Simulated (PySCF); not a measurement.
Order these species by their calculated properties.

Species are written as SMILES; each is one conformer at its optimised geometry, gas phase, non-relativistic unless stated; the electronic structure was computed with PySCF and density fitting.

Dipoles, sizes and rotational constants follow the conformer. The torsions of the flexible species, by atom-mapped SMILES:
- `[CH2:1]=[CH:2][C:3]1=[CH:4][P@H:5](=[O:6])[CH:7]=[CH:8]1`: C1–C2–C3–C4 -172°
- `[CH2:1]=[CH:2][c:3]1[o:4][cH:5][c:6]([CH3:7])[p:8]1`: C1–C2–C3–O4 180°
- `[O:1]=[C:2]([OH:3])[C:4]([F:5])=[C:6]1[CH2:7][CH2:8]1`: O1–C2–C4–F5 180°, H–O3–C2–O1 0°
- `[CH:1]#[C:2][CH2:3][P:4]=[C:5]=[CH:6][O:7][CH3:8]`: C2–C3–P4–C5 89°, C5–C6–O7–C8 -174°
- `[N:1]#[C:2][C:3]1=[N:4][Si@@H:5]([O:6][SiH3:7])[CH2:8]1`: N4–Si5–O6–Si7 15°
- `[CH3:1][C:2](=[S:3])[CH:4]([F:5])[F:6]`: C1–C2–C4–F5 -58°
- `[CH3:1][O:2][C:3]1=[CH:4][C:5](=[O:6])[C@H:7]1[F:8]`: C1–O2–C3–C4 -1°
- `[CH3:1][S:2][Si@@H:3]([CH3:4])[O:5][SiH3:6]`: C1–S2–Si3–C4 -164°, S2–Si3–O5–Si6 -47°
- `[CH3:1][CH2:2][Si@@H:3]([OH:4])[S:5][SiH3:6]`: C1–C2–Si3–O4 58°, C2–Si3–S5–Si6 51°, H–O4–Si3–C2 147°

Problem. Rank by smallest rotational constant, lowest first (GFN2-xTB).
A. `O=C(O)C(F)=C1CC1`
B. `C=Cc1occ(C)p1`
C. `C=CC1=C[P@H](=O)C=C1`
D. `N#CC1=CP=CP=C1C#N`
E. `C#CCP=C=COC`

Solution. D (0.571 GHz), E (0.631 GHz), C (0.907 GHz), B (0.965 GHz), A (1.108 GHz).

Problem. By how much do the two ends of that ranking differ?

Solution. By 0.537 GHz, between `O=C(O)C(F)=C1CC1` and `N#Cc1cpcpc1C#N`.

Problem. Rank by electronic spatial extent ⟨r²⟩ about the centre of nuclear charge, lowest first (PBE0/def2-SVPD at GFN2-xTB geometries).
A. `C=CC1=C[P@H](=O)C=C1`
B. `N#CC1=N[Si@@H](O[SiH3])C1`
C. `CC(=S)C(F)F`
D. `COC1=CC(=O)[C@H]1F`
E. `CC[Si@@H](O)S[SiH3]`
F. `CS[Si@@H](C)O[SiH3]`

Solution. C (714 bohr²), D (992 bohr²), A (1251 bohr²), F (1327 bohr²), E (1427 bohr²), B (1718 bohr²).

Problem. Rank by lowest singlet excitation, lowest first (TDDFT PBE0/def2-SVPD at GFN2-xTB geometries).
A. `CC[Si@@H](O)S[SiH3]`
B. `CS[Si@@H](C)O[SiH3]`
C. `COC1=CC(=O)[C@H]1F`
D. `N#CC1=N[Si@@H](O[SiH3])C1`
E. `C1(C=C[P@H](C=1)=O)C=C`
F. `CC(=S)C(F)F`

Solution. F (2.43 eV), D (3.52 eV), E (3.81 eV), C (4.28 eV), B (5.54 eV), A (5.74 eV).

Problem. Rank by static isotropic polarisability, highest first (PBE0/def2-SVPD at GFN2-xTB geometries).
A. `CS[Si@@H](C)O[SiH3]`
B. `N#CC1=N[Si@@H](O[SiH3])C1`
C. `C=CC1=C[P@H](=O)C=C1`
D. `CC(=S)C(F)F`
E. `C1(C=C([C@@H]1F)OC)=O`

Solution. A (99.6 au), C (97.0 au), B (95.0 au), E (66.8 au), D (59.9 au).

Problem. Give the two extremes of that set as polarisability volumes in Å³.

Solution. `CC(=S)C(F)F`: 8.88 Å³; `CS[Si@@H](C)O[SiH3]`: 14.75 Å³.

Problem. Rank by lowest triplet excitation (Tamm–Dancoff), lowest first (TDA PBE0/def2-SVPD at GFN2-xTB geometries).
A. `CC(=S)C(F)F`
B. `O(C)C1=CC([C@H]1F)=O`
C. `N#CC1=N[Si@@H](O[SiH3])C1`
D. `CC[Si@@H](O)S[SiH3]`
E. `C[Si@@H](O[SiH3])SC`

Solution. A (1.89 eV), C (2.92 eV), B (3.83 eV), E (5.15 eV), D (5.46 eV).

Problem. By how much do the two ends of that ranking differ?

Solution. By 3.57 eV, between `CC[Si@@H](O)S[SiH3]` and `CC(=S)C(F)F`.

Problem. Rank by HOMO–LUMO gap, highest first (PBE0/def2-SVPD at GFN2-xTB geometries).
A. `CC[Si@@H](O)S[SiH3]`
B. `CC(=S)C(F)F`
C. `N#CC1=N[Si@@H](O[SiH3])C1`
D. `O([SiH3])[Si@@H](SC)C`
E. `C=CC1=C[P@H](=O)C=C1`
F. `F[C@@H]1C(C=C1OC)=O`

Solution. A (7.02 eV), D (6.72 eV), F (6.19 eV), C (5.41 eV), E (4.70 eV), B (4.25 eV).

Run times: 10 timed runs behind this (inputs of 10 to 16 atoms) took 17 to 86 s of wall time each (median 59 s), on one thread of various Arm Neoverse and Intel Xeon processors (where recorded). Some hosts were shared with other jobs.
